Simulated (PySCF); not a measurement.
Electric field gradients and quadrupole coupling constants

Species: C3H3F3O2.
Structure used (PBE0-D3(BJ)/def2-SVP), in Å, numbered top down from 1:
```
atom  x, y, z in Å
C1    -1.8297    0.1449    0.5479
O2    -0.4696    0.5280    0.3873
C3     0.3525   -0.4146   -0.0371
O4     0.0663   -1.5442   -0.3027
C5     1.7817    0.1505   -0.1350
F6     1.8124    1.2158   -0.9311
F7     2.2092    0.5177    1.0706
F8     2.6037   -0.7635   -0.6156
H9    -1.9175   -0.6544    1.2978
H10   -2.3616    1.0420    0.8818
H11   -2.2435   -0.2162   -0.4043
```

Field gradients from the PBE0/pcSseg-1 density (PySCF, non-relativistic), principal values in atomic units, ordered |Vxx| ≤ |Vyy| ≤ |Vzz|:

```csv
atom,Vxx,Vyy,Vzz
O2,-0.5691,-1.1323,1.7014
O4,0.5916,1.0817,-1.6733
```

Question: Find the asymmetry η = (Vxx − Vyy)/Vzz and the couplings χ = eQV/h (234.96 MHz × Q in barn × V in au), with Q(17O) = −0.0256 b.

Answer: 
```json
{"atom": "O2", "environment": "ester single-bonded oxygen", "nucleus": "17O", "η": "0.33", "χzz (MHz)": "-10.23", "χxx (MHz)": "3.42", "χyy (MHz)": "6.81"}
{"atom": "O4", "environment": "ester carbonyl oxygen", "nucleus": "17O", "η": "0.29", "χzz (MHz)": "10.06", "χxx (MHz)": "-3.56", "χyy (MHz)": "-6.51"}
```

Question: What is Vzz at O4 in SI units (1 au = 9.71736 × 10²¹ V/m²)?

Answer: -1.6733 au = -16.260 × 10²¹ V/m².

Were the hydrogens deuterons (Q(2H) = 0.00286 b), χzz would run from 189 kHz (H9 and H11) to 195 kHz (H10).

The structure is a single PBE0-D3(BJ)/def2-SVP conformer in the gas phase; no vibrational or solvent corrections. With so small a basis the couplings can be 20 % off.

These values come from a run that also computed NMR shieldings. Time: 14 s. Hardware: one thread, Arm Neoverse V2, on a shared host.
